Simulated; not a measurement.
Values are calculated unless marked as measured or tabulated.
Cr4+, 20 electrons, occupied as [Ar] 3d2.

Code: a radial shooting solver on a logarithmic mesh with Libxc functionals. Model: non-relativistic Kohn-Sham, PBE, spin-polarised, spherical densities, point nucleus; open shells are filled with parallel spins first.

Energy parts (eV):
total: -28308.278
kinetic: 28287.020
electron-nucleus: -66047.761
Hartree: 10720.058
exchange-correlation: -1267.595

Orbitals (lengths in bohr, moments of r in powers of bohr; r(90%) holds 90 % of the orbital's charge):
| orbital | occ. | eigenvalue (eV) | <1/r> | <r^2> | r(90%) |
|---|---|---|---|---|---|
| 1s down | 1 | -5895.365 | 23.52 | 0.005528 | 0.114 |
| 1s up | 1 | -5895.355 | 23.52 | 0.005528 | 0.114 |
| 2s up | 1 | -721.4496 | 4.976 | 0.1035 | 0.459 |
| 2s down | 1 | -720.3691 | 4.982 | 0.1033 | 0.458 |
| 2p up | 3 | -622.3344 | 4.920 | 0.08387 | 0.428 |
| 2p down | 3 | -621.5197 | 4.926 | 0.08361 | 0.427 |
| 3s up | 1 | -132.4991 | 1.597 | 0.8918 | 1.31 |
| 3s down | 1 | -129.8985 | 1.592 | 0.8964 | 1.31 |
| 3p up | 3 | -104.3587 | 1.490 | 0.9829 | 1.40 |
| 3p down | 3 | -101.8053 | 1.483 | 0.9911 | 1.40 |
| 3d up | 2 | -59.3603 | 1.245 | 1.252 | 1.65 |
| 3d down | 0 | -56.8855 | 1.234 | 1.286 | 1.68 |

The highest occupied level is 3d up at -59.360 eV. The spin density at the nucleus is -0.4503 e/bohr^3 (1s -0.0070, 2s -0.8697, 3s 0.4263), a Fermi contact field of -23.6 T. Spin moment in Bohr magnetons: 2. Virial ratio -V/T = 2.00075. Summed over all electrons, <r^2> = 10.94 bohr^2, which gives a Langevin (diamagnetic) susceptibility term of -8.66 x 10^-6 cm^3/mol. The electron density at the nucleus is 9327 e/bohr^3. The density falls to 0.001 e/bohr^3 at r = 2.53 bohr. For comparison, the ionisation energy in NIST's Atomic Spectra Database is 69.46 eV (semi-empirical). In exact Kohn-Sham theory the highest level is minus the ionisation energy, but local and semilocal functionals leave it too shallow, through self-interaction and a potential that decays too fast; potentials with the right tail come closer.

The calculation behind this needed 0.13 s of wall time on one thread (processor not recorded).
